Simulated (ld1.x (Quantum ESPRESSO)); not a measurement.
## Configuration tests for Ti (TM)

| Property | Result |
| --- | --- |
| Element | Ti (Z = 22) |
| Generator | ld1.x (Quantum ESPRESSO) 7.5 |
| Type | norm-conserving Troullier–Martins (Kleinman–Bylander form) |
| Functional | LDA (PZ) |
| Relativity | fully relativistic |
| Frozen core | [Ne] |
| Valence charge | 12 |
| Reference configuration | 3s2 3p6 3d2 4s2 4p0 |
| Partial waves | 3s (bound): rc 1.70 bohr; 3p (bound): rc 1.65 bohr; 3d (bound): rc 1.30 bohr |
| Local potential | the d channel |
| Core correction | a·sin(br)/r model core inside 0.80 bohr |

Open shells are filled in proportion to 2j + 1 (rel_dist='average').

Occupied shells without a wave of their own: 4s. They enter only through the test configuration that unscreens the potential, and ld1.x also counts them in the model core charge.

Energies are relative to the spin-unpolarised reference configuration 3s2 3p6 3d2 4s2 4p0; without spin polarisation the order of configurations can differ from experiment. Not all tests gave a result: 1 of 7 tests not solved or not reliable. Left out of the table: 3s2 3p6 3d1 4s2 4p0 (solver errors, printed error -22.2 eV). The d channel is local and has no spin–orbit splitting in the pseudo-atom.

ld1.x takes every shell without a wave as core, so the model core holds the 4s electrons as well and exchange and correlation see them twice. This cancels in the reference configuration, but the file is broken for other ones, and its errors say nothing about a proper core correction.

| valence configuration | charge | ΔE all-electron (eV) | error AE − PS (meV) |
| --- | --- | --- | --- |
| 3s2 3p6 3d2 4s1 4p0 | +1 | 7.536 | -1553 |
| 3s2 3p6 3d2 4s0 4p0 | +2 | 21.336 | -4797 |
| 3s2 3p6 3d1 4s0 4p0 | +3 | 48.525 | -7859 |
| 3s2 3p6 3d1 4s2 4p1 | 0 | 4.814 | -3802 |
| 3s2 3p6 3d2.5 4s1.5 4p0 | 0 | 0.324 | -415 |
| 3s2 3p6 3d2 4s0 4p1 | +1 | 11.383 | -3467 |

Levels in the configuration 3s2 3p6 3d2 4s0 4p0:

| level | all-electron (eV) | pseudo (eV) |
| --- | --- | --- |
| 3s j=1/2 | -78.249 | -81.658 |
| 3p j=1/2 | -55.201 | -58.312 |
| 3p j=3/2 | -54.535 | -57.629 |
| 3d j=3/2 | -19.958 | -22.702 |
| 3d j=5/2 | -19.905 | -22.702 |

These tests converged, but a pseudo level misses the all-electron one widely, so the file describes the atom poorly there or has found another state: 3s2 3p6 3d2 4s1 4p0: 4s by 2.2 eV; 3s2 3p6 3d2 4s0 4p0: 3d by 2.8 eV; 3s2 3p6 3d1 4s0 4p0: 3d by 3.3 eV (a node warning on the way); 3s2 3p6 3d1 4s2 4p1: 4s by 6.2 eV (a node warning on the way); 3s2 3p6 3d2.5 4s1.5 4p0: 4s by 1.1 eV; 3s2 3p6 3d2 4s0 4p1: 3d by 2.2 eV.

The potential misses its own reference levels by up to 1.0 eV, so it is not fit for use.

Cost: the calculation behind this needed 2.1 s of wall time on one thread (processor not recorded).
